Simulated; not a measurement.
Species: bromo-bis(ethenyl)borane, C₄H₆BBr (charge 0, singlet). SMILES: C=CB(Br)C=C

Atoms: C1, C2, B3, Br4, C5, C6, H7, H8, H9, H10, H11, H12. Bonds: C1-C2, C1-H7, C1-H8, C2-B3, C2-H9, B3-Br4, B3-C5, C5-C6, C5-H10, C6-H11, C6-H12.

Optimised bond lengths (Å) and angles (degrees) at several levels: HF/def2-TZVP with the program; PBE/def2-TZVP with the program; r2SCAN/def2-TZVP with the program; B3LYP-D3(BJ)/def2-TZVP with the program; PBE0/def2-TZVP with the program.

```tsv
coordinate	HF/def2-TZVP	PBE/def2-TZVP	r2SCAN/def2-TZVP	B3LYP-D3(BJ)/def2-TZVP	PBE0/def2-TZVP
C1-C2	1.325	1.346	1.339	1.337	___
C1-H7	1.074	1.093	1.086	1.084	1.086
C2-B3	1.553	1.547	1.542	1.541	___
C2-H9	1.080	1.098	1.091	1.089	___
B3-Br4	1.960	1.950	1.944	1.951	___
B3-C5	1.553	1.547	1.542	1.541	___
C2-C1-H7	121.8	121.0	121.1	121.2	121.1
C2-C1-H8	121.8	122.3	122.2	122.2	122.2
H7-C1-H8	116.4	116.7	116.8	116.6	116.8
C1-C2-B3	126.0	126.2	126.0	126.1	___
C1-C2-H9	117.3	117.1	117.2	117.2	117.3
```

Question: Fill in the missing entries.

Answer: 
- C1-C2, PBE0/def2-TZVP: 1.335
- C2-B3, PBE0/def2-TZVP: 1.543
- C2-H9, PBE0/def2-TZVP: 1.090
- B3-Br4, PBE0/def2-TZVP: 1.937
- B3-C5, PBE0/def2-TZVP: 1.543
- C1-C2-B3, PBE0/def2-TZVP: 125.6
